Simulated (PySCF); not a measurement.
How exact exchange moves a shielding

Molecule: `InChI=1S/C2H9NSeSi/c1-2-4-5-3/h2-3,5H2,1H3`.

Bonds (- single, = double, # triple, : aromatic): C1-C2 1.514 Å, C2-Se3 1.967 Å, Se3-Si4 2.282 Å, Si4-N5 1.715 Å. C1 carries H6, H7, H8; C2 carries H9, H10; Si4 carries H11, H12; N5 carries H13, H14.

GIAO shieldings (ppm, equivalent atoms averaged) in PySCF 2.14.0 with density-fitted response routines on the PBE0-D3(BJ)/def2-SVP geometry, basis pcSseg-1, gas phase, non-relativistic:

| functional | exact exchange (%) | σ(C2) | σ(Se3) | σ(Si4) | σ(N5) |
| --- | --- | --- | --- | --- | --- |
| BLYP | 0 | 144.7 | 1742.0 | 334.6 | 242.7 |
| BP86 | 0 | 150.5 | 1795.7 | 343.7 | 245.4 |
| PBE | 0 | 151.0 | 1802.5 | 344.8 | 246.4 |
| B3LYP | 20 | 151.1 | 1818.8 | 348.7 | 247.3 |
| PBE0 | 25 | 158.2 | 1893.5 | 362.1 | 251.5 |
| mPW1PW91 | 25 | 157.2 | 1887.0 | 360.8 | 250.6 |
| HF | 100 | 170.8 | 2087.2 | 408.6 | 259.6 |

(1) Fit each shielding as a line in the percentage of exact exchange.

(2) What does the line predict for BHandHLYP (50 %), and what does the run give?

Answers

(1) σ(C2) = 149.4 + 0.22 x (rms 2.7 ppm); σ(Se3) = 1785.9 + 3.09 x (rms 25.9 ppm); σ(Si4) = 341.1 + 0.68 x (rms 4.2 ppm); σ(N5) = 245.5 + 0.15 x (rms 1.6 ppm). The functionals also differ in their semilocal parts, which the line can't hold; Hartree–Fock has no correlation at all.

(2) σ(C2): 160.4 predicted, 159.1 computed; σ(Se3): 1940.4 predicted, 1921.0 computed; σ(Si4): 375.1 predicted, 370.0 computed; σ(N5): 253.0 predicted, 252.8 computed ppm.

Timing: 8 timed runs behind this (inputs of 14 atoms) took 11 to 26 s of wall time each (median 20 s), on one thread of Arm Neoverse V1. Among them: HF/pcSseg-1 NMR shielding, 11 s; mPW1PW91/pcSseg-1 NMR shielding, 17 s; PBE0/pcSseg-1 NMR shielding, 19 s; B3LYP/pcSseg-1 NMR shielding, 20 s; BP86/pcSseg-1 NMR shielding, 25 s; BLYP/pcSseg-1 NMR shielding, 26 s. The times give a sense of scale, and aren't a controlled comparison. The hosts were shared, so the times are rough.
